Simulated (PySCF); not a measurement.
Computed with PBE-D3(BJ)/def2-TZVP // B3LYP-D3(BJ)/def2-TZVP run with PySCF.

```python
import json, numpy as np
from pyscf import gto, dft
from fastk import lowrank_exchange
atoms = """
B     -1.547650    -0.101890     0.076140
C     -0.081600     0.303700    -0.161270
C      1.300510    -0.178850     0.088500
O     -0.358400     1.357160    -0.736450
H     -2.102120     0.301980     1.046250
H     -2.120640    -0.698980    -0.776410
H      1.440730    -0.328300     1.162480
H      2.039370     0.524680    -0.294850
H      1.429110    -1.156690    -0.383750
"""
def scf(charge, spin, dm0=None):
    mol = gto.M(atom=atoms, basis='def2-tzvp', ecp={}, charge=charge, spin=spin, verbose=4, max_memory=1540)
    mf = dft.KS(mol, xc='pbe').density_fit(auxbasis="def2-universal-jkfit")
    mf.disp = 'd3bj'
    mf.grids.level = 3
    mf.conv_tol = 1e-8
    mf.max_cycle = 60
    mf.kernel(dm0)
    if not mf.converged:
        mf = mf.newton().run(mf.mo_coeff, mf.mo_occ).undo_soscf()
    return mf
mf = scf(0, 0)
lowrank_exchange(mf)  # same exchange matrices as the stock routine, built faster for response steps
e, occ = np.ravel(mf.mo_energy), np.ravel(mf.mo_occ)
ev = 27.211386245988
occupied, empty = np.sort(e[occ > 0]) * ev, np.sort(e[occ == 0]) * ev
print("highest occupied levels (eV):", np.round(occupied[-6:], 3))
print("lowest empty levels (eV):", np.round(empty[:6], 3))
res = dict(converged=bool(mf.converged), energy=mf.e_tot, dispersion=float(mf.get_dispersion()) if mf.do_disp() else 0.0, nlc=bool(mf.do_nlc()), nao=mf.mol.nao, cycles=mf.cycles,
           occupied=occupied[-8:].tolist(), empty=empty[:8].tolist(), dipole=mf.dip_moment().tolist(), s2=float(mf.spin_square()[0]),
           mulliken=mf.mulliken_pop(verbose=3)[1].tolist(), meta_lowdin=mf.mulliken_meta(verbose=3)[1].tolist())
mf.grids = dft.gen_grid.Grids(mf.mol).set(level=1).build()  # coarser grid for the response steps
for singlet, n in ((True, 6), (False, 3)):
    td = mf.TDA(); td.singlet = singlet; td.nstates = n; td.conv_tol = 1e-4; td.kernel(); td.analyze(verbose=3)
    res["singlets" if singlet else "triplets"] = dict(e=(td.e * ev).tolist(), converged=np.ravel(td.converged).tolist(), f=td.oscillator_strength().tolist() if singlet else None)
dm = mf.make_rdm1()
res["vertical"] = []
for charge, spin in [(1, 1)]:
    ion = scf(charge, spin, np.array([dm / 2, dm / 2]) if dm.ndim == 2 else dm.sum(0))
    res["vertical"].append(dict(charge=charge, spin=spin, energy=ion.e_tot, converged=bool(ion.converged), s2=float(ion.spin_square()[0]), homo=float(np.ravel(ion.mo_energy)[np.ravel(ion.mo_occ) > 0].max() * ev)))
json.dump(res, open("result.json", "w"))
```

Output (fastk is a local helper that only speeds up exchange builds; the second block of atomic charges is the meta-Löwdin one):

```
nuclear repulsion = 104.173446962282
number of shells = 64
number of NR pGTOs = 224
number of NR cGTOs = 154
basis = def2-tzvp
ecp = {}

******** <class 'pyscf.df.df_jk.DFRKS'> ********
method = DFRKS
initial guess = minao
damping factor = 0
level_shift factor = 0
DIIS = <class 'pyscf.scf.diis.CDIIS'>
diis_start_cycle = 1
diis_space = 8
diis_damp = 0
SCF conv_tol = 1e-08
SCF conv_tol_grad = None
SCF max_cycles = 60
direct_scf = False
XC library pyscf.dft.libxc version 7.1.2
    S. Lehtola, C. Steigemann, M. J. T. Oliveira, and M. A. L. Marques,  SoftwareX 7, 1–5 (2018)
XC functionals = pbe
    J. P. Perdew, K. Burke, and M. Ernzerhof,  Phys. Rev. Lett. 77, 3865 (1996)
    J. P. Perdew, K. Burke, and M. Ernzerhof,  Phys. Rev. Lett. 78, 1396 (1997)
    J. P. Perdew, K. Burke, and M. Ernzerhof,  Phys. Rev. Lett. 77, 3865 (1996)
    J. P. Perdew, K. Burke, and M. Ernzerhof,  Phys. Rev. Lett. 78, 1396 (1997)
radial grids:
    Treutler-Ahlrichs [JCP 102, 346 (1995); DOI:10.1063/1.469408] (M4) radial grids

becke partition: Becke, JCP 88, 2547 (1988); DOI:10.1063/1.454033
grids dens level: 3
symmetrized grids: False
small_rho_cutoff = 0
Initial guess from minao.
tot grids = 105408
Calc dispersion correction with DFTD3.
Parameters: xc=pbe, version=d3bj, atm=False
init E= -179.28622918723
  HOMO = -0.319914905609668  LUMO = -0.132127265572447  gap/eV = 5.10996
cycle= 1 E= -178.981706262278  delta_E= 0.305  |g|= 0.763  |ddm|= 2.19
  HOMO = -0.112190816911056  LUMO = 0.0123121833541798  gap/eV = 3.38790
cycle= 2 E= -177.515325717848  delta_E= 1.47  |g|= 2.53  |ddm|= 2.54
  HOMO = -0.217243723980175  LUMO = -0.0751148634065331  gap/eV = 3.86752
cycle= 3 E= -179.056658366464  delta_E= -1.54  |g|= 0.395  |ddm|= 2.23
  HOMO = -0.232000569233751  LUMO = -0.0811916618064676  gap/eV = 4.10372
cycle= 4 E= -179.097396606191  delta_E= -0.0407  |g|= 0.115  |ddm|= 0.357
  HOMO = -0.230977649265295  LUMO = -0.0829113555349174  gap/eV = 4.02909
cycle= 5 E= -179.099736262465  delta_E= -0.00234  |g|= 0.0465  |ddm|= 0.0884
  HOMO = -0.227489867337713  LUMO = -0.0803209498972115  gap/eV = 4.00467
cycle= 6 E= -179.100338490162  delta_E= -0.000602  |g|= 0.0129  |ddm|= 0.0558
  HOMO = -0.227978005881759  LUMO = -0.0802754697088248  gap/eV = 4.01919
cycle= 7 E= -179.100375109361  delta_E= -3.66e-05  |g|= 0.00363  |ddm|= 0.0103
  HOMO = -0.228374264105739  LUMO = -0.0807376221105786  gap/eV = 4.01740
cycle= 8 E= -179.100377873662  delta_E= -2.76e-06  |g|= 0.00142  |ddm|= 0.00356
  HOMO = -0.228293812798483  LUMO = -0.0806147146512107  gap/eV = 4.01855
cycle= 9 E= -179.100378286586  delta_E= -4.13e-07  |g|= 0.000341  |ddm|= 0.000888
  HOMO = -0.22831929732471  LUMO = -0.0806351349416971  gap/eV = 4.01869
cycle= 10 E= -179.100378315088  delta_E= -2.85e-08  |g|= 5.98e-05  |ddm|= 0.000342
  HOMO = -0.228316717329939  LUMO = -0.0806331611513786  gap/eV = 4.01867
cycle= 11 E= -179.100378316156  delta_E= -1.07e-09  |g|= 7.5e-06  |ddm|= 7.7e-05
  HOMO = -0.228317101793916  LUMO = -0.0806331095192066  gap/eV = 4.01869
Extra cycle  E= -179.100378316115  delta_E= 4.17e-11  |g|= 1.66e-05  |ddm|= 1.76e-05
converged SCF energy = -179.100378316115
highest occupied levels (eV): [-11.153 -10.653  -9.702  -9.164  -7.984  -6.213]
lowest empty levels (eV): [-2.194 -1.858  0.376  1.811  1.836  2.052]
Calc dispersion correction with DFTD3.
Parameters: xc=pbe, version=d3bj, atm=False
Dipole moment(X, Y, Z, Debye):  1.92137, -1.64592,  0.87981
 ** Mulliken atomic charges  **
charge of    0B =     -0.16622
charge of    1C =      0.25477
charge of    2C =     -0.32186
charge of    3O =     -0.22300
charge of    4H =      0.02200
charge of    5H =      0.02197
charge of    6H =      0.14201
charge of    7H =      0.12812
charge of    8H =      0.14221
 ** Mulliken atomic charges  **
charge of    0B =     -0.12717
charge of    1C =      0.31430
charge of    2C =     -0.38977
charge of    3O =     -0.31296
charge of    4H =      0.03737
charge of    5H =      0.03734
charge of    6H =      0.15164
charge of    7H =      0.13720
charge of    8H =      0.15205
tot grids = 33080

******** <class 'pyscf.tdscf.rks.TDA'> for <class 'pyscf.df.df_jk.DFRKS'> ********
nstates = 6 singlet
deg_eia_thresh = 1.000e-03
wfnsym = None
conv_tol = 0.0001
eigh lindep = 1e-12
eigh level_shift = 0
eigh max_cycle = 100

Excitation energies (eV)
[4.28127741 5.09374917 6.31475059 6.58277172 6.79233719 7.23853469]

** Singlet excitation energies and oscillator strengths **
Excited State   1:      4.28128 eV    289.60 nm  f=0.0013
Excited State   2:      5.09375 eV    243.40 nm  f=0.0393
Excited State   3:      6.31475 eV    196.34 nm  f=0.0006
Excited State   4:      6.58277 eV    188.35 nm  f=0.1105
Excited State   5:      6.79234 eV    182.54 nm  f=0.0463
Excited State   6:      7.23853 eV    171.28 nm  f=0.0119

******** <class 'pyscf.tdscf.rks.TDA'> for <class 'pyscf.df.df_jk.DFRKS'> ********
nstates = 3 triplet
deg_eia_thresh = 1.000e-03
wfnsym = None
conv_tol = 0.0001
eigh lindep = 1e-12
eigh level_shift = 0
eigh max_cycle = 100

Excitation energies (eV)
[3.63596618 3.77325921 5.34426288]

** Triplet excitation energies and oscillator strengths **
Excited State   1:      3.63597 eV    340.99 nm  f=0.0000
Excited State   2:      3.77326 eV    328.59 nm  f=0.0000
Excited State   3:      5.34426 eV    231.99 nm  f=0.0000

nuclear repulsion = 104.173446962282
number of shells = 64
number of NR pGTOs = 224
number of NR cGTOs = 154
basis = def2-tzvp
ecp = {}

******** <class 'pyscf.df.df_jk.DFUKS'> ********
method = DFUKS
initial guess = minao
damping factor = 0
level_shift factor = 0
DIIS = <class 'pyscf.scf.diis.CDIIS'>
diis_start_cycle = 1
diis_space = 8
diis_damp = 0
SCF conv_tol = 1e-08
SCF conv_tol_grad = None
SCF max_cycles = 60
direct_scf = False
number electrons alpha = 15  beta = 14
XC library pyscf.dft.libxc version 7.1.2
    S. Lehtola, C. Steigemann, M. J. T. Oliveira, and M. A. L. Marques,  SoftwareX 7, 1–5 (2018)
XC functionals = pbe
    J. P. Perdew, K. Burke, and M. Ernzerhof,  Phys. Rev. Lett. 77, 3865 (1996)
    J. P. Perdew, K. Burke, and M. Ernzerhof,  Phys. Rev. Lett. 78, 1396 (1997)
    J. P. Perdew, K. Burke, and M. Ernzerhof,  Phys. Rev. Lett. 77, 3865 (1996)
    J. P. Perdew, K. Burke, and M. Ernzerhof,  Phys. Rev. Lett. 78, 1396 (1997)
radial grids:
    Treutler-Ahlrichs [JCP 102, 346 (1995); DOI:10.1063/1.469408] (M4) radial grids

becke partition: Becke, JCP 88, 2547 (1988); DOI:10.1063/1.454033
grids dens level: 3
symmetrized grids: False
small_rho_cutoff = 0
tot grids = 105408
Calc dispersion correction with DFTD3.
Parameters: xc=pbe, version=d3bj, atm=False
init E= -179.100378316115
  alpha nocc = 15  HOMO = -0.228314813046101  LUMO = -0.0806324847333386
  beta  nocc = 14  HOMO = -0.293398281524237  LUMO = -0.228314813046104

WARN: HOMO -0.228314813046101 >= LUMO -0.228314813046104

cycle= 1 E= -178.675305211724  delta_E= 0.425  |g|= 0.339  |ddm|= 0.614
  alpha nocc = 15  HOMO = -0.584602527319959  LUMO = -0.443499335904072
  beta  nocc = 14  HOMO = -0.595606363955008  LUMO = -0.580441665850297
  HOMO = -0.58460252732  LUMO = -0.58044166585  gap/eV = 0.11322
cycle= 2 E= -178.09726355551  delta_E= 0.578  |g|= 1.08  |ddm|= 0.999
  alpha nocc = 15  HOMO = -0.554781353483108  LUMO = -0.365594141822284
  beta  nocc = 14  HOMO = -0.580641177278969  LUMO = -0.516687517210411
  HOMO = -0.554781353483  LUMO = -0.51668751721  gap/eV = 1.03659
cycle= 3 E= -178.722082477704  delta_E= -0.625  |g|= 0.189  |ddm|= 0.78
  alpha nocc = 15  HOMO = -0.532392275415017  LUMO = -0.342077237329882
  beta  nocc = 14  HOMO = -0.542114522156709  LUMO = -0.492128291460162
  HOMO = -0.532392275415  LUMO = -0.49212829146  gap/eV = 1.09564
cycle= 4 E= -178.737599769144  delta_E= -0.0155  |g|= 0.105  |ddm|= 0.16
  alpha nocc = 15  HOMO = -0.538125319891498  LUMO = -0.352147797399386
  beta  nocc = 14  HOMO = -0.532819468630024  LUMO = -0.491992211260207
  HOMO = -0.53281946863  LUMO = -0.49199221126  gap/eV = 1.11097
cycle= 5 E= -178.740981383412  delta_E= -0.00338  |g|= 0.0533  |ddm|= 0.073
  alpha nocc = 15  HOMO = -0.537643911662949  LUMO = -0.345956918152517
  beta  nocc = 14  HOMO = -0.539116765153562  LUMO = -0.48918191295645
  HOMO = -0.537643911663  LUMO = -0.489181912956  gap/eV = 1.31872
cycle= 6 E= -178.742367598046  delta_E= -0.00139  |g|= 0.0068  |ddm|= 0.0336
  alpha nocc = 15  HOMO = -0.538250742750152  LUMO = -0.34650341989326
  beta  nocc = 14  HOMO = -0.540003370915848  LUMO = -0.488809576975616
  HOMO = -0.53825074275  LUMO = -0.488809576976  gap/eV = 1.34536
cycle= 7 E= -178.742379961178  delta_E= -1.24e-05  |g|= 0.00533  |ddm|= 0.00672
  alpha nocc = 15  HOMO = -0.538488833782118  LUMO = -0.346701895350343
  beta  nocc = 14  HOMO = -0.540177089814623  LUMO = -0.488756432341077
  HOMO = -0.538488833782  LUMO = -0.488756432341  gap/eV = 1.35329
cycle= 8 E= -178.742392143288  delta_E= -1.22e-05  |g|= 0.00188  |ddm|= 0.00337
  alpha nocc = 15  HOMO = -0.538630240243298  LUMO = -0.346784338133315
  beta  nocc = 14  HOMO = -0.5399145130359  LUMO = -0.488791774455418
  HOMO = -0.538630240243  LUMO = -0.488791774455  gap/eV = 1.35617
cycle= 9 E= -178.742394210537  delta_E= -2.07e-06  |g|= 0.000356  |ddm|= 0.00148
  alpha nocc = 15  HOMO = -0.538673077927464  LUMO = -0.346811398686409
  beta  nocc = 14  HOMO = -0.539970297941597  LUMO = -0.488807296680569
  HOMO = -0.538673077927  LUMO = -0.488807296681  gap/eV = 1.35692
cycle= 10 E= -178.742394301766  delta_E= -9.12e-08  |g|= 8.69e-05  |ddm|= 0.000391
  alpha nocc = 15  HOMO = -0.53866165554381  LUMO = -0.346807432394773
  beta  nocc = 14  HOMO = -0.539956814572275  LUMO = -0.488792858964175
  HOMO = -0.538661655544  LUMO = -0.488792858964  gap/eV = 1.35700
cycle= 11 E= -178.742394307442  delta_E= -5.68e-09  |g|= 4.85e-05  |ddm|= 0.000108
  alpha nocc = 15  HOMO = -0.538677043561687  LUMO = -0.346822935228136
  beta  nocc = 14  HOMO = -0.539961792534481  LUMO = -0.488810504416637
  HOMO = -0.538677043562  LUMO = -0.488810504417  gap/eV = 1.35694
Extra cycle  E= -178.742394299731  delta_E= 7.71e-09  |g|= 0.000148  |ddm|= 0.000106
converged SCF energy = -178.742394299731  <S^2> = 0.75442237  2S+1 = 2.0044175
```

Cost: around 60 core-seconds (rough).
